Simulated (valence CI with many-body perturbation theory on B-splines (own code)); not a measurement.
## Og112+: electric-dipole lines

Computed by configuration interaction combined with many-body perturbation theory (CI+MBPT): four valence electrons over a frozen Dirac-Fock core [He], a basis of 11 s, 11 p, 10 d, 8 f, 5 g, 2 h functions for each j, with the one-electron correlation potential Σ1 (screened to all orders), the two-electron term Σ2, the three-electron term Σ3, Breit, model QED; selected single and double excitations, second order for the rest, scaled by the run's own slope (own B-spline code, finite nucleus).

No measured spectrum was set against this ion. As an estimate, large intervals hold to a few tenths of a per cent, small ones and those within an open d or f shell to about a per cent. Among the levels kept, up to 1500 cm⁻¹ of a level comes from second order outside the variational space, and about a tenth of that is noise between levels of different J, which matters for small intervals. The start configuration was taken from a lighter ion of the sequence.

Lines 101 to 150 of 388 in falling wavelength, among levels below 49276 eV, chosen from the strongest by gf and those to the six lowest levels. Wavelengths and rates use the calculated energies. Electric multipoles are in the length gauge, E1 and E2 with the static RPA response of the core. Weak lines are less certain than strong ones. Lines between different terms over intervals too small for the method are left out, as are lines whose strength nearly cancels. The highest levels of a list are the least certain.

Levels are named by their leading jj configuration (3d3/2^4 stands for four electrons in 3d with j = 3/2), which in mixed levels can hold well under half, so a name can repeat and another be missing. Letters in brackets count levels of one name in rising energy.

```tsv
λ vac (Å)	Upper	Lower	A (s⁻¹)	S (a.u.) with core polarisation	S without
2.722	(2s^2 2p1/2 3d3/2) J=1	(2s^2 2p1/2 3p1/2) J=0	1.27e+14	3.78e-03	3.78e-03
2.713	(2s 2p1/2^2 3p3/2) J=1	(2s 2p1/2^2 3s) J=0	1.73e+14	5.11e-03	5.11e-03
2.673	(2s 2p3/2^3) J=1	(2s 2p1/2^2 3d5/2) J=2	1.12e+06	3.18e-11	3.18e-11
2.673	(2s 2p1/2^2 3d3/2) J=1	(2s 2p1/2^2 3p1/2) J=0	1.48e+14	4.18e-03	4.18e-03
2.666	(2s 2p1/2^2 3d3/2) J=2	(2s 2p1/2^2 3p1/2) J=1	2.22e+14	1.04e-02	1.04e-02
2.664	(2s 2p1/2^2 3d3/2) J=1	(2s 2p1/2^2 3p1/2) J=1	7.54e+13	2.11e-03	2.11e-03
2.660	(2s^2 2p1/2 3p3/2) J=2	(2s^2 2p1/2 3s) J=1	2.98e+14	1.38e-02	1.38e-02
2.659	(2s 2p1/2^2 3p3/2) J=2	(2s 2p1/2^2 3s) J=1	2.99e+14	1.39e-02	1.39e-02
2.657	(2s^2 2p1/2 3p3/2) J=1	(2s^2 2p1/2 3s) J=1	1.01e+14	2.79e-03	2.79e-03
2.657	(2s^2 2p1/2 3p3/2) J=1	(2s^2 2p1/2 3s) J=0	2.00e+14	5.54e-03	5.54e-03
2.651	(2s^2 2p1/2 3d3/2) J=2	(2s^2 2p1/2 3p1/2) J=1	2.25e+14	1.04e-02	1.04e-02
2.647	(2s 2p1/2^2 3p3/2) J=1	(2s 2p1/2^2 3s) J=1	1.01e+14	2.78e-03	2.78e-03
2.638	(2s^2 2p1/2 3d3/2) J=1	(2s^2 2p1/2 3p1/2) J=1	7.70e+13	2.09e-03	2.09e-03
2.590	(2s 2p1/2^2 3p1/2) J=1	(2p1/2^2 2p3/2^2) J=0	4.23e+09	1.09e-07	1.09e-07
2.558	(2s 2p1/2^2 3p3/2) J=1	(2s^2 2p1/2 3p1/2) J=0	1.98e+13	4.90e-04	4.90e-04
2.520	(2s 2p1/2^2 3p1/2) J=1	(2p1/2^2 2p3/2^2) J=2	4.24e+09	1.00e-07	1.00e-07
2.505	(2s^2 2p1/2 3p1/2) J=1	(2s 2p1/2 2p3/2^2) J=1 [b]	3.16e+09	7.35e-08	7.35e-08
2.504	(2s^2 2p1/2 3p1/2) J=1	(2s 2p1/2 2p3/2^2) J=1 [a]	2.31e+09	5.37e-08	5.37e-08
2.501	(2s^2 2p1/2 3p1/2) J=1	(2s 2p1/2 2p3/2^2) J=2 [b]	5.40e+09	1.25e-07	1.25e-07
2.494	(2s 2p1/2^2 3p3/2) J=2	(2s^2 2p1/2 3p1/2) J=1	1.45e+11	5.57e-06	5.57e-06
2.487	(2s^2 2p1/2 3p1/2) J=1	(2s 2p1/2 2p3/2^2) J=0	2.29e+09	5.21e-08	5.21e-08
2.484	(2s 2p1/2^2 3p3/2) J=1	(2s^2 2p1/2 3p1/2) J=1	1.22e+12	2.77e-05	2.77e-05
2.434	(2s^2 2p1/2 3p1/2) J=0	(2s 2p1/2 2p3/2^2) J=1 [b]	2.48e+09	1.76e-08	1.76e-08
2.433	(2s^2 2p1/2 3p1/2) J=0	(2s 2p1/2 2p3/2^2) J=1 [a]	1.12e+10	7.99e-08	7.99e-08
2.389	(2s 2p1/2^2 3d3/2) J=2	(2s^2 2p1/2 3s) J=1	5.30e+11	1.78e-05	1.78e-05
2.388	(2s 2p1/2^2 3d3/2) J=1	(2s^2 2p1/2 3s) J=1	1.62e+11	3.27e-06	3.27e-06
2.388	(2s 2p1/2^2 3d3/2) J=1	(2s^2 2p1/2 3s) J=0	9.19e+11	1.85e-05	1.85e-05
2.384	(2s^2 2p1/2 3p1/2) J=1	(2s 2p1/2 2p3/2^2) J=2 [a]	1.59e+07	3.18e-10	3.18e-10
2.377	(2s^2 2p1/2 3s) J=1	(2s^2 2p3/2^2) J=0	5.26e+08	1.05e-08	1.05e-08
2.372	(2s^2 2p1/2 3d5/2) J=2	(2s 2p1/2^2 3s) J=1	1.53e+11	5.03e-06	5.03e-06
2.359	(2s 2p1/2^2 3s) J=1	(2s 2p1/2 2p3/2^2) J=1 [b]	4.77e+05	9.26e-12	9.07e-12
2.357	(2s 2p1/2^2 3s) J=1	(2s 2p1/2 2p3/2^2) J=1 [a]	7.44e+08	1.44e-08	1.44e-08
2.355	(2s 2p1/2^2 3s) J=1	(2s 2p1/2 2p3/2^2) J=2 [b]	2.32e+07	4.49e-10	4.49e-10
2.342	(2s 2p1/2^2 3s) J=1	(2s 2p1/2 2p3/2^2) J=0	1.74e+08	3.31e-09	3.32e-09
2.332	(2s 2p3/2^3) J=2	(2s 2p1/2^2 3d3/2) J=1	6.70e+04	2.10e-12	2.10e-12
2.331	(2s 2p3/2^3) J=2	(2s 2p1/2^2 3d3/2) J=2	6.37e+05	1.99e-11	1.99e-11
2.318	(2s^2 2p1/2 3s) J=1	(2s^2 2p3/2^2) J=2	6.66e+08	1.23e-08	1.23e-08
2.308	(2s 2p1/2^2 3s) J=0	(2s 2p1/2 2p3/2^2) J=1 [b]	8.98e+08	5.45e-09	5.45e-09
2.308	(2p1/2 2p3/2^3) J=1	(2s^2 2p1/2 3d5/2) J=2	1.23e+06	2.23e-11	2.24e-11
2.307	(2s 2p1/2^2 3s) J=0	(2s 2p1/2 2p3/2^2) J=1 [a]	2.06e+09	1.25e-08	1.25e-08
2.306	(2p1/2 2p3/2^3) J=2	(2s^2 2p1/2 3d5/2) J=2	8.44e+04	2.55e-12	2.56e-12
2.306	(2p1/2 2p3/2^3) J=2	(2s^2 2p1/2 3d5/2) J=3	1.09e+06	3.29e-11	3.29e-11
2.254	(2s 2p3/2^3) J=1	(2s 2p1/2^2 3d3/2) J=1	6.29e+05	1.07e-11	1.07e-11
2.253	(2s 2p3/2^3) J=1	(2s 2p1/2^2 3d3/2) J=2	1.20e+05	2.03e-12	2.03e-12
2.251	(2s 2p1/2^2 3s) J=1	(2s 2p1/2 2p3/2^2) J=2 [a]	9.45e+08	1.60e-08	1.60e-08
2.248	(2s 2p1/2^2 3d5/2) J=2	(2s 2p1/2^2 3p1/2) J=1	7.61e+10	2.13e-06	2.13e-06
2.241	(2s^2 2p1/2 3d5/2) J=2	(2s^2 2p1/2 3p1/2) J=1	1.34e+08	3.73e-09	3.73e-09
2.154	(2s 2p1/2^2 3p1/2) J=1	(2s^2 2p3/2^2) J=0	6.51e+07	9.64e-10	9.64e-10
2.127	(2s^2 2p1/2 4s) J=1	(2s 2p1/2^2 3d5/2) J=2	4.72e+10	6.72e-07	6.72e-07
2.122	(2s 2p3/2^3) J=2	(2s^2 2p1/2 3p3/2) J=1	2.89e+06	6.81e-11	6.81e-11
```

Time and hardware: the run behind this needed 2.2 min (wall time) on one thread of Arm Neoverse V2. The host was shared with other jobs.
